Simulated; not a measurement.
Effect of the nuclear size on neutral copernicium, [Rn] 5f14 6d10 7s2. Method: Dirac Kohn-Sham, BLYP, spin-unpolarised, spherical densities, finite nucleus; Fermi nuclear charge, rms radius 6.07 fm; computed with a radial shooting solver on a logarithmic mesh with Libxc functionals. The rms radius is varied about that value; shifts are against it.

\begin{tabular}{lrrrrrrrrr}
rms radius (fm) & total energy shift (eV) & density at nucleus (e/bohr^3) & 1s1/2 shift (meV) & 2s1/2 shift (meV) & 6s1/2 shift (meV) & 6p1/2 shift (meV) & 7s1/2 shift (meV) & 6d5/2 shift (meV) & 7p1/2 (empty) shift (meV) \\ \hline
5.3612 & -596 & 3.928e+07 & -212000 & -45200 & -225 & -29.6 & -22.4 & 8.93 & 0.793 \\
5.5252 & -459 & 3.82e+07 & -163000 & -34800 & -174 & -22.8 & -17.2 & 6.88 & 0.609 \\
6.0716 & 0 & 3.5e+07 & 0.000 & 0.000 & 0.000 & 0.000 & 0.000 & 0.000 & 0.000 \\
6.3995 & 277 & 3.333e+07 & 98600 & 21000 & 105 & 13.8 & 10.4 & -4.15 & -0.365 \\
7.462 & 1180 & 2.888e+07 & 421000 & 89400 & 445 & 59.3 & 44.1 & -17.7 & -1.54 \\
\end{tabular}

Slopes of the eigenvalues against <r^2> in GHz/fm^2, as finite differences over the two radii next to the reference (eigenvalue slopes, not the field-shift constants of lines): 1s1/2 6070000, 2s1/2 1290000, 6s1/2 6450, 6p1/2 849, 7s1/2 640, 6d5/2 -256, 7p1/2 (empty) -22.6.

Timing: 5 timed runs behind this took 0.24 s of wall time each, on one thread (processor not recorded).
